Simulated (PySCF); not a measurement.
Species: C4H5N2O (charge +1).
Bonds: O1–C2 (double), C2–N3, N3–C4 (aromatic), C4–C5 (aromatic), C5–N6 (aromatic), N6–C7 (aromatic), N3–C7 (aromatic). Hydrogens: H8 on C2; H9 on C4; H10 on C5; H11 on N6; H12 on C7.

The closed-shell SCF was solved with PySCF and density fitting under several settings on one GFN2-xTB geometry (grid level 2 and gas phase unless stated).

```
         settings  basis functions  SCF cycles     E (Eh)  HOMO (eV)  LUMO (eV)
    PBE0/pcSseg-1              144          15  -339.4860     -13.16      -6.94
wB97X-D/def2-SVPD              183          14  -339.5610     -14.95      -5.16
```

Task: Estimate the rows for these settings: (1) PBE0/6-311G**, start guess huckel; (2) CAM-B3LYP/aug-cc-pVDZ, damping 0.1 at the start, DIIS from the seventh cycle.

Result: 
| settings | basis functions | SCF cycles | E (Eh) | HOMO (eV) | LUMO (eV) |
| --- | --- | --- | --- | --- | --- |
| PBE0/6-311G**, start guess huckel | 156 | 17 | -339.6078 | -13.05 | -6.85 |
| CAM-B3LYP/aug-cc-pVDZ, damping 0.1 at the start, DIIS from the seventh cycle | 206 | 21 | -339.7879 | -14.34 | -5.78 |

Task: Over all rows, what range does the HOMO–LUMO gap span?

Result: From 6.20 eV (PBE0/6-311G**, start guess huckel) to 9.79 eV (wB97X-D/def2-SVPD). The functional of the narrowest has 25 % exact exchange, that of the widest range-separated exact exchange.

Task: Compare two rows with the functional PBE0: PBE0/pcSseg-1 and PBE0/6-311G**, start guess huckel. Which energy is lower, and by how much?

Result: PBE0/6-311G**, start guess huckel (156 functions) lies 0.1218 Eh or 76 kcal/mol below PBE0/pcSseg-1 (144 functions).

wB97X-D ran without the empirical dispersion term, which would shift the total energy alone. Cycle counts include a coarse-grid stage where the run had one. All basis functions are spherical, in the Pople sets too.

The values belong to the conformer `[O:1]=[CH:2][n+:3]1[cH:4][cH:5][nH:6][cH:7]1`: O1–C2–N3–C4 180°.

Wall times with 12 atoms in the input: PBE0/pcSseg-1 NMR shielding, 13 s; PBE0/6-311G** NMR shielding, 17 s; CAM-B3LYP/aug-cc-pVDZ indirect spin-spin coupling, 56 s; TDDFT wB97X-D/def2-SVPD, 78 s. They ran on one thread of AMD EPYC (where recorded). The times give a sense of scale, and aren't a controlled comparison. Some hosts were shared with other jobs, which can slow a run.
